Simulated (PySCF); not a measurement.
## Electron correlation in Po(79+) (polonium, charge +79)

[He] 2s2 2p1, 2P determinant. Computed with PySCF 2.14 in an uncontracted even-tempered set (18 s from 62 bohr⁻², ratio 2.2; 13 p from 80 bohr⁻², ratio 2.2; 5 d from 290 bohr⁻², ratio 2.4; 5 f from 440 bohr⁻², ratio 2.4; 4 g from 660 bohr⁻², ratio 2.4), with the spin-free X2C one-electron Hamiltonian (Gaussian nucleus). Frozen: nothing; 5 electrons correlated; the 9 highest virtual orbitals of each spin left out.

```json
{"level": "CCSD", "correlation energy (mhartree)": "-264.41"}
{"level": "(T)", "correlation energy (mhartree)": "-0.04"}
{"level": "CCSD(T)", "correlation energy (mhartree)": "-264.45"}
```

Diagnostics: T1 = 3.7e-05, D1 = 0.0001, largest double amplitude 0.017.

Is a single reference adequate?

Yes, within this model without spin-orbit coupling: T1 lies below 0.03 and no double amplitude reaches 0.07.

At this charge the one-electron X2C treatment keeps the bare 1/r₁₂, with no two-electron picture change or Breit term. That inflates the 1s pair energies well beyond their four-component values; and a scalar Hamiltonian misses the large spin-orbit splitting of the p shells.

Timing: the PySCF run behind this took 73 s of wall time on 2 threads of Arm Neoverse V2. The host was shared, so the time is rough. Work shared with other runs, such as the integrals, isn't counted.
